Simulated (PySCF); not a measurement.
OSi, triplet, at a GFN2-xTB geometry (the spin is typed, not shown lowest).

The PySCF input:
```python
from pyscf import gto, scf, cc

mol = gto.M(
    atom='''
Si   -0.000000   -0.000000   -0.558099
O     0.000000    0.000000    0.976674
''',
    basis='def2-svp',
    charge=0,
    spin=2,
    verbose=4,
)

mf = scf.UHF(mol)
mf.kernel()

mycc = cc.CCSD(mf, frozen=6)
mycc.kernel()
et = mycc.ccsd_t()
print('E(CCSD(T)) = %.10f' % (mycc.e_tot + et))
mf.analyze()
```

Question: Estimate the MP2 correlation energy that CCSD(T)/def2-SVP (PySCF) returns for this input.

Answer: -0.2382 Eh

Question: Predict the coupled-cluster correlation energy (without the perturbative part) from CCSD(T)/def2-SVP.

Answer: -0.2550 Eh

Question: What SCF-reference <S^2> does CCSD(T)/def2-SVP give?

Answer: 2.039

Question: Estimate the nuclear repulsion energy that CCSD(T)/def2-SVP returns for this input.

Answer: 38.6167 Eh

These values belong to the state on which the SCF converged, which isn't shown to be the lowest.
